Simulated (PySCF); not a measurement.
**Quadrupole couplings in SMILES [O+]#[C-]->[Mo](<-[C-]#[O+])(<-[C-]#[O+])(<-[C-]#[O+])(<-[C-]#[O+])<-[C-]#[O+], C₆MoO₆**

Bonds: Mo1-C2 1.980 Å, Mo1-C4 1.980 Å, Mo1-C6 1.980 Å, Mo1-C8 1.980 Å, Mo1-C10 1.980 Å, Mo1-C12 1.980 Å, C2-O3 1.135 Å, C4-O5 1.135 Å, C6-O7 1.135 Å, C8-O9 1.135 Å, C10-O11 1.135 Å, C12-O13 1.135 Å.

Calculated values (PySCF 2.14.0): field gradients with picture change, PBE/pcSseg-1 (x2c-TZVPall-2c with s functions decontracted on Mo), two-component X2C with spin–orbit coupling (screened-nuclear two-electron part), IEF-PCM dichloromethane, finite nuclei, structure from GFN2-xTB. The geometry comes from tight binding, so the shape of the complex may be an artefact.

Quadrupole moments (barn): 17O -0.02558.

Give Vzz, the asymmetry η and eQq/h.

Answers


```json
{"nucleus": "17O", "atoms": "O3/O5/O7/O9/O11/O13", "Vzz (au)": "-0.280", "η": "0.00", "eQq/h (MHz)": "1.68"}
```

The PySCF run behind this (13 atoms in its input) took 2.8 min of wall time on one thread of Arm Neoverse V1, with a peak memory of 1.6 GiB. The host was shared with other jobs, which can slow a run.
